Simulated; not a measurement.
Reactions of C$_{2}$H$_{9}$NOSi, SMILES `C[SiH](N)CO`.

Gas-phase electronic energies from the program, PBE0-D4/def2-TZVP geometries. CCSD(T)/CBS adds triple-zeta CCSD(T) − MP2 to the extrapolated MP2 energy (def2 sets, frozen cores). This one scheme is used for every species. Functionals use def2-TZVPP. B3LYP here is the variant with VWN-RPA as its local correlation; programs differ in this. Each species was taken in one conformer, which may not be the lowest.

```
                                            reaction  B2PLYP (eV)  B3LYP-D4 (eV)  ωB97M-V (eV)  PBE0-D4 (eV)  CCSD(T)/CBS(def2) (eV)
                    `C[SiH](N)CO` → `C[Si]N` + CH₃OH         1.46           1.49          1.55          1.66                    1.56
                      `C[SiH](N)CO` → `CN(C)[SiH2]O`        -0.66          -0.63         -0.57         -0.54                   -0.63
                      `C[SiH](N)CO` → `CN([SiH3])CO`         1.09           1.08          1.15          1.12                    1.14
              `C[SiH](N)CO` + H₂ → `N[SiH2]CO` + CH₄        -0.28          -0.24         -0.20         -0.21                   -0.20
           `C[SiH](N)CO` + BH₃ → `B[SiH](C)CO` + NH₃         0.85           0.82          0.86          0.72                    0.80
           `C[SiH](N)CO` + NH₃ → `C[SiH](N)CN` + H₂O        -0.13          -0.13         -0.14         -0.15                   -0.19
      `C[SiH](N)CO` + CH₃NH₂ → `CN[SiH](C)N` + CH₃OH        -0.78          -0.77         -0.74         -0.71                   -0.77
`C[SiH](N)CO` + silanol → `C[SiH](N)O[SiH3]` + CH₃OH        -1.49          -1.48         -1.42         -1.36                   -1.46
                      `C[SiH](N)CO` → `CC(O)N[SiH3]`         0.62           0.63          0.66          0.66                    0.64
                        `C[SiH](N)CO` → `NCOC[SiH3]`         1.87           1.86          1.93          1.89                    1.94
```

Largest T1 diagnostic: 0.013, for `C[Si]N`.

Wall-clock times of runs on species here (2 to 15 atoms): PBE0-D4/def2-TZVPP single point (19 runs), 0.05 to 4.3 s each on 2 to 4 threads, plus one NVIDIA H100 GPU for one of the runs; PBE0-D4/def2-TZVP relaxation (19 runs), 0.15 s to 1.7 min each on 2 to 4 threads, plus one NVIDIA H100 GPU for one of the runs. They ran on various AMD EPYC, Arm Neoverse and Intel Xeon processors (where recorded). Some hosts and some GPUs were shared, so the times are rough. The program was a development build.
